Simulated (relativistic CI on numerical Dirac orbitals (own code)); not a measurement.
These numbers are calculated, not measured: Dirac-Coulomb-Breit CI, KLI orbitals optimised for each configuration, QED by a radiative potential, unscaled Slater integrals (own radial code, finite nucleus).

The strongest absorption lines from the ground level of an ion, among the configurations computed and to levels below about 789 eV (vacuum wavelength in Å, gf): 19.822 (0.94), 19.933 (5.7), 20.009 (3.5), 20.220 (0.36), 20.304 (6.2), 23.509 (0.42), 24.148 (0.3), 27.853 (0.45).

(1) Which ion is it?
A. Mc⁷⁴⁺
B. Mt⁶⁸⁺
C. Mc⁷²⁺
D. Mc⁷⁶⁺

Answers

(1) A. Mc⁷⁴⁺ has 41 electrons and the ground level 4s²4p⁶4d⁵ ²D5/2; the strongest line goes to 4s²4p⁶4d⁴4f ²F°7/2. The pattern of lines fixes the number of electrons, and along that sequence the line energies rise steadily with the charge (about as its square where n changes within one kind of shell, about linearly where n is kept but much faster in heavy ions where fine structure, which grows about as Z⁴, sets the gap, and irregularly where shells cross), which fixes Z. Configurations outside the model, such as inner-shell arrays, can give stronger lines. At this charge energies of transitions that change n are usually good to better than 1 %, and those within a shell (Δn = 0) to a few per cent.

LS names give the leading component of a level, which can be under half, so a name can repeat, a term be missing and a line seem to break the LS rules.

The run behind this took 1.7 s on one thread of Intel Xeon Platinum 8259CL (Skylake/Cascade Lake). The host was shared, so the time is rough.
